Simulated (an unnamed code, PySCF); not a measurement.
Molecule: CH9N3Si, net charge 0, singlet state. SMILES: C[Si](N)(N)N
Structure (B3LYP-D3(BJ)/def2-TZVP (unnamed code) minimum search):
```xyz
14

Si    -0.0256     0.0040     0.0062
C      1.7285    -0.4524    -0.4638
N     -0.3742    -0.9184     1.4226
N     -0.9506    -0.1876    -1.4382
N     -0.3696     1.6165     0.4874
H      2.0719     0.1462    -1.3094
H      2.4105    -0.2831     0.3714
H      1.8104    -1.5053    -0.7493
H     -1.2672    -0.8307     1.8825
H     -0.0002    -1.8475     1.5325
H     -1.9374     0.0191    -1.4442
H     -0.7306    -0.9215    -2.0926
H     -0.0948     1.9508     1.3963
H     -0.4151     2.3569    -0.1931
```
Charge 0, spin multiplicity 1.

Quantity: atomisation energy (electronic, to ground-state atoms), in kcal/mol. Correlated levels leave the core frozen unless marked. UHF or UKS for open shells. No spin-orbit coupling. No relativistic terms. The coupled-cluster limit lacks core correlation, which all-electron functionals hold. Basis-set limits of correlation are two-point, X^-3; Hartree-Fock from the larger set. [CCSD(T)-MP2]/basis is that difference in the basis named.

| level | program | atomisation energy (kcal/mol) | minus last row |
|---|---|---|---|
| HF/STO-3G | unnamed code | 952.3 | -272.2 |
| HF/def2-TZVPD | PySCF | 853.9 | -370.6 |
| revPBE/def2-TZVPD | unnamed code | 1189.2 | -35.3 |
| B97M-V/def2-TZVPD | unnamed code | 1219.4 | -5.1 |
| PBE0-D3(BJ)/def2-TZVPD | unnamed code + dftd3 | 1217.4 | -7.1 |
| PBE0-D4/def2-TZVPD | unnamed code + dftd4 | 1217.1 | -7.4 |
| TPSSh-D4/def2-TZVPD | PySCF + dftd4 | 1222.7 | -1.8 |
| r2SCAN0-D4/def2-TZVPD | unnamed code + dftd4 | 1196.9 | -27.6 |
| MP2/6-31G | unnamed code | 974.1 | -250.4 |
| CCSD/6-31G* | unnamed code | 1055.9 | -168.6 |
| CCSD/aug-cc-pV(D+d)Z | unnamed code | 1111.4 | -113.1 |
| CCSD(T)/STO-3G | unnamed code | 1105.1 | -119.4 |
| CCSD(T)/6-31G | unnamed code | 979.5 | -245.0 |
| CCSD(T)/cc-pVTZ | unnamed code | 1179.1 | -45.4 |
| RI-MP2/CBS(cc-pV(T+d)Z,cc-pV(Q+d)Z)+[CCSD(T)-MP2]/cc-pV(T+d)Z | unnamed code | 1224.5 | 0.0 |
